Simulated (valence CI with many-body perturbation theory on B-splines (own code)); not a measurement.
# Forbidden lines of Rg⁹⁸⁺

Method: valence CI with perturbative core correlation (CI+MBPT): three valence electrons over a frozen Dirac-Fock core [Ne], a basis of 11 s, 11 p, 9 d, 7 f, 5 g, 2 h, 1 i functions for each j, with the one-electron correlation potential Σ1, the two-electron term Σ2, the three-electron term Σ3, Breit, model QED; selected CI, second order for the rest (own B-spline code, finite nucleus).

The last digits are not significant, and no measured levels were compared; by estimate large intervals hold to a few tenths of a per cent, small ones and those within an open d or f shell to about a per cent. The start configuration was taken from a lighter ion of the sequence.

Lines 1 to 18 of 18 in falling wavelength, among levels below 7604.4 eV, chosen from the decays that carry over 1 % of a level's rate. Wavelengths and rates use the calculated energies. Electric multipoles are in the length gauge, E1 and E2 with the static RPA response of the core. S is in atomic units (e²a₀⁴ for E2 and M2, e²a₀⁶ for E3), for M1 in squared Bohr magnetons. Weak lines are less certain than strong ones. Lines between different terms over intervals too small for the method are left out, as are lines whose strength nearly cancels.

Levels are named by their leading jj configuration (3d3/2^4 stands for four electrons in 3d with j = 3/2), which in mixed levels can hold well under half, so a name can repeat and another be missing. Letters in brackets count levels of one name in rising energy.

```tsv
λ vac (nm)	Upper	Lower	Type	A (s⁻¹)	S (a.u.)
0.4433	(3s 3p3/2 3d5/2) J=9/2	(3s 3p1/2 3d5/2) J=5/2 [b]	E2	1.19e+09	1.82e-05
0.4404	(3s 3p3/2 3d5/2) J=9/2	(3s 3p1/2 3d5/2) J=7/2	M1	9.23e+10	2.92e+00
0.4404	(3s 3p3/2 3d5/2) J=9/2	(3s 3p1/2 3d5/2) J=7/2	E2	6.65e+09	9.83e-05
0.4400	(3s 3p1/2 3p3/2) J=3/2 [a]	(3s 3p1/2^2) J=1/2	M1	9.60e+10	1.21e+00
0.4362	(3s 3p3/2 3d5/2) J=9/2	(3s 3p1/2 3d5/2) J=5/2 [a]	E2	1.27e+10	1.79e-04
0.4351	(3s 3p1/2 3p3/2) J=5/2	(3s 3p1/2^2) J=1/2	E2	1.70e+10	1.42e-04
0.4311	(3s^2 3p3/2) J=3/2	(3s^2 3p1/2) J=1/2	M1	9.23e+10	1.10e+00
0.4311	(3s^2 3p3/2) J=3/2	(3s^2 3p1/2) J=1/2	E2	2.07e+10	1.10e-04
0.4291	(3s 3p3/2 3d5/2) J=1/2	(3s 3p1/2 3d5/2) J=3/2	M1	9.36e+10	5.49e-01
0.3905	(3s 3p1/2 3p3/2) J=5/2	(3s^2 3p1/2) J=1/2	M2	7.75e+08	3.77e-06
0.3550	(3s 3p1/2 3d3/2) J=3/2 [a]	(3s^2 3p1/2) J=1/2	E2	9.15e+09	1.84e-05
0.3515	(3s 3p1/2 3d3/2) J=5/2	(3s^2 3p1/2) J=1/2	E2	3.77e+10	1.09e-04
0.3484	(3p1/2^2 3d3/2) J=3/2	(3s 3p1/2^2) J=1/2	E2	5.72e+10	1.05e-04
0.3046	(3s 3p3/2 3d5/2) J=7/2 [a]	(3s^2 3p3/2) J=3/2	E2	7.31e+10	1.37e-04
0.3024	(3s 3p1/2 3d5/2) J=5/2 [b]	(3s^2 3p1/2) J=1/2	E2	1.34e+11	1.81e-04
0.3021	(3s 3p1/2 3d5/2) J=3/2	(3s^2 3p1/2) J=1/2	E2	1.46e+11	1.31e-04
0.3013	(3p1/2^2 3d5/2) J=5/2	(3s 3p1/2^2) J=1/2	E2	1.16e+11	1.54e-04
0.3011	(3s 3p3/2 3d5/2) J=1/2	(3s^2 3p3/2) J=3/2	E2	1.45e+11	6.40e-05
```

Time and hardware: the calculation behind this needed 1.8 min on one thread of Arm Neoverse V1. The host was shared with other jobs, which can slow a run.
